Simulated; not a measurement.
Charge is removed step by step from the 2s level of Fl, starting from [Rn] 5f14 6d10 7s2 7p2. Calculated with a radial shooting solver on a logarithmic mesh with Libxc functionals: scalar-relativistic Kohn-Sham, r2SCAN, spin-unpolarised, spherical densities, finite nucleus; meta-GGA in the generalised Kohn-Sham scheme; Fermi nuclear charge, rms radius 6.1 fm (estimated from 0.836 A^(1/3) + 0.57 fm).

| removed (e) | E - E(0) (eV) | eigenvalue (eV) | E minus straight line (eV) |
|---|---|---|---|
| 0 | 0.000 | -41551 | 0.000 |
| 0.1 | 4145.5 | -41595 | -20.326 |
| 0.2 | 8295.6 | -41639 | -36.138 |
| 0.3 | 12450.1 | -41684 | -47.434 |
| 0.4 | 16609.2 | -41728 | -54.214 |
| 0.5 | 20773 | -41772 | -56.476 |
| 0.6 | 24941 | -41816 | -54.220 |
| 0.7 | 29113 | -41860 | -47.444 |
| 0.8 | 33291 | -41905 | -36.149 |
| 0.9 | 37472 | -41949 | -20.334 |
| 1 | 41658 | -41993 | 0.000 |

Removing the whole electron costs 41658 eV by Delta-SCF, against 41551 eV from minus the eigenvalue at the starting occupation. Slater's transition state (half an electron removed) gives 41772 eV. Integrating minus the eigenvalue over the occupation (Janak's theorem) gives 41772 eV. In this scalar-relativistic scheme the density is built from large components alone, so the theorem holds only approximately. The mean slope of the eigenvalue, de/dn, is 442 eV per electron.

Run times: 11 timed runs behind this took 0.18 to 0.19 s of wall time each (median 0.18 s), on one thread (processor not recorded).
